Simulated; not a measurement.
Reactions of F3GeH3Sn (`[F][Sn]([F])([F])[GeH3]`).

Calculated with an electronic-structure code (gas phase, PBE0-D4/def2-TZVP geometries, no zero-point term in ΔE). CCSD(T)/CBS is the MP2 limit (def2-TZVPP, def2-QZVPP) plus CCSD(T) − MP2 in def2-TZVPP, frozen cores. This one scheme is used for every species. DFT in def2-TZVPP. def2 core potentials past Kr. For Br, Ge, Sn outer-core shells are correlated without core-valence functions, which leaves a few kJ/mol of doubt a bond. Scalar relativity is left out up to krypton. One conformer a species, not always the lowest.

```json
{"reaction": "`[F][Sn]([F])([F])[GeH3]` + `COCS` → `C[O][Sn]([F])([F])[GeH3]` + `FCS`", "CCSD(T)/CBS(def2) (kJ/mol)": "47"}
{"reaction": "`[F][Sn]([F])([F])[GeH3]` + `ClC[SiH2]Br` → `[F][Sn]([F])([F])[Br]` + `ClC[SiH2][GeH3]`", "CCSD(T)/CBS(def2) (kJ/mol)": "60"}
{"reaction": "`[F][Sn]([F])([F])[GeH3]` + CH₃OH → `C[O][Sn]([F])([F])[F]` + GeH₄", "CCSD(T)/CBS(def2) (kJ/mol)": "58"}
{"reaction": "`[F][Sn]([F])([F])[GeH3]` + `CBN(C)C` → `C[N](C)[Sn]([F])([F])[F]` + `C[BH][GeH3]`", "CCSD(T)/CBS(def2) (kJ/mol)": "?"}
{"reaction": "`[F][Sn]([F])([F])[GeH3]` + `CC(Cl)CF` → `FC[CH](Cl)[GeH3]` + `[CH3][Sn]([F])([F])[F]`", "CCSD(T)/CBS(def2) (kJ/mol)": "?"}
{"reaction": "`[F][Sn]([F])([F])[GeH3]` + `[SiH3][SiH2][SiH2][SiH3]` → `[SiH3][SiH2][SiH2][GeH3]` + `[F][Sn]([F])([F])[SiH3]`", "CCSD(T)/CBS(def2) (kJ/mol)": "?"}
{"reaction": "`[F][Sn]([F])([F])[GeH3]` + `C[SiH2]O` → `C[SiH2][O][GeH3]` + `[F][SnH]([F])[F]`", "CCSD(T)/CBS(def2) (kJ/mol)": "31"}
{"reaction": "`[F][Sn]([F])([F])[GeH3]` + `N=C=O` → `O=C=[N][GeH3]` + `[F][SnH]([F])[F]`", "CCSD(T)/CBS(def2) (kJ/mol)": "27"}
{"reaction": "`[F][Sn]([F])([F])[GeH3]` + `[SiH3][Al]([Cl])[Cl]` → `[Cl][Al]([Cl])[GeH3]` + `[F][Sn]([F])([F])[SiH3]`", "CCSD(T)/CBS(def2) (kJ/mol)": "-4"}
{"reaction": "`[F][Sn]([F])([F])[GeH3]` + `COC(F)F` → `F[CH](F)[GeH3]` + `C[O][Sn]([F])([F])[F]`", "CCSD(T)/CBS(def2) (kJ/mol)": "87"}
```

Question: Fill in the missing values. (Estimate.)

Answer: The calculation gave: `[F][Sn]([F])([F])[GeH3]` + `CBN(C)C` → `C[N](C)[Sn]([F])([F])[F]` + `C[BH][GeH3]`: +222.1 kJ/mol; `[F][Sn]([F])([F])[GeH3]` + `CC(Cl)CF` → `FC[CH](Cl)[GeH3]` + `[CH3][Sn]([F])([F])[F]`: +48.3 kJ/mol; `[F][Sn]([F])([F])[GeH3]` + `[SiH3][SiH2][SiH2][SiH3]` → `[SiH3][SiH2][SiH2][GeH3]` + `[F][Sn]([F])([F])[SiH3]`: +2.5 kJ/mol.

Largest T1 diagnostic: 0.018, for `N=C=O`.

Wall times of runs on species here (4 to 15 atoms): PBE0-D4/def2-TZVPP single point (28 runs), 0.7 to 10 s each on 2 to 8 threads, plus one NVIDIA H100 GPU for 2 of the runs; PBE0-D4/def2-TZVP relaxation (28 runs), 2.5 to 59 s each on 2 to 8 threads, plus one NVIDIA H100 GPU for 5 of the runs; CCSD(T)/def2-QZVPP single point (6 runs), 11 to 87 s each on 2 threads, plus one NVIDIA H100 GPU for 3 of the runs; PBE0-D4/def2-TZVP vibrational analysis (24 runs), 16 s to 3.9 min each on 2 to 8 threads, plus one NVIDIA H100 GPU for 4 of the runs. They ran on various AMD EPYC, Arm Neoverse and Intel Xeon processors (where recorded). Some hosts and some GPUs were shared with other jobs. The program was a development build.
